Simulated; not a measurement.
C I, 6 electrons, occupied as [He] 2s2 2p2 (the NIST ground configuration).

All-electron calculation, scalar-relativistic Kohn-Sham, LDA (Slater exchange, Perdew-Wang correlation), spin-polarised, spherical densities, point nucleus; open shells are filled with parallel spins first. Program: a radial shooting solver on a logarithmic mesh with Libxc functionals.

Energy parts (hartree):
| part | energy |
|---|---|
| total | -37.48447 |
| kinetic | 37.28788 |
| electron-nucleus | -87.71223 |
| Hartree | 17.72942 |
| exchange-correlation | -4.78954 |

Orbitals (lengths in bohr, moments of r in powers of bohr; <r^-3> diverges for s and p1/2):
| orbital | occ. | eigenvalue (hartree) | <r^4> | <r^-3> |
|---|---|---|---|---|
| 1s up | 1 | -9.94468 | 0.02713 | - |
| 1s down | 1 | -9.90999 | 0.02663 | - |
| 2s up | 1 | -0.53135 | 17.15 | - |
| 2s down | 1 | -0.43580 | 21.26 | - |
| 2p up | 2 | -0.22709 | 37.95 | 1.816 |
| 2p down | 0 | -0.13953 | 71.57 | 1.536 |
| 3s up | 0 | -0.00607 | 29810 | - |

The highest occupied level is 2p up at -6.179 eV. For comparison, the ionisation energy in NIST's Atomic Spectra Database is 11.260 eV (measured). In exact Kohn-Sham theory the highest level is minus the ionisation energy, but local and semilocal functionals leave it too shallow, through self-interaction and a potential that decays too fast; potentials with the right tail come closer. Summed over all electrons, <r^2> = 14.24 bohr^2, which gives a Langevin (diamagnetic) susceptibility term of -11.3 x 10^-6 cm^3/mol. The density falls to 0.001 e/bohr^3 at r = 3.65 bohr. Spin moment in Bohr magnetons: 2.

Cost: the calculation behind this took 0.09 s of wall time on one thread (processor not recorded).
